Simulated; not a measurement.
A made-up structure of C2H4Si2, closed shell:

```
8
angstrom
C -0.8085 2.0257 -0.6496
Si -0.2111 0.3086 -0.1098
C 1.3198 -0.9322 0.4164
Si -0.2658 -2.0458 0.5220
H -1.9813 2.2487 -0.8555
H -0.0248 2.9395 -0.8002
H 2.5241 -0.9026 0.5575
H -0.5525 -3.6419 0.9192
```

It is relaxed with PBE-D4/def2-SVP and then PBE0-D4/def2-TZVP. Atoms count as bonded within 1.22 times the sum of their covalent radii (H–H: 0.88 Å). The end point is not checked to be a true minimum.

Question: Does its bonding change? (Judge from chemistry; the calculation decides.)

Answer: By the calculation: No: no bond forms or breaks.

Where it ends: The first stage lowers the energy by 1.84 eV in 8 steps. It ends as C₂H₄Si₂ (C=[si]1c[siH]1):
C1  (-0.722, 1.809, -0.580)
Si2  (-0.189, 0.275, -0.098)
C3  (1.179, -0.832, 0.372)
Si4  (-0.237, -1.827, 0.466)
H5  (-1.769, 2.007, -0.764)
H6  (-0.022, 2.625, -0.715)
H7  (2.254, -0.806, 0.498)
H8  (-0.494, -3.252, 0.821)
(Å)

For scale, one of the runs: PBE0-D4/def2-TZVP relaxation, 160 basis functions, launched by `dft run in.yaml --threads 2 --pin off --events-out ev --progress --plain --max-ram 4352MiB`. Hardware: 2 CPU threads of an Arm Neoverse V2, shared host. Wall time about 27 s.
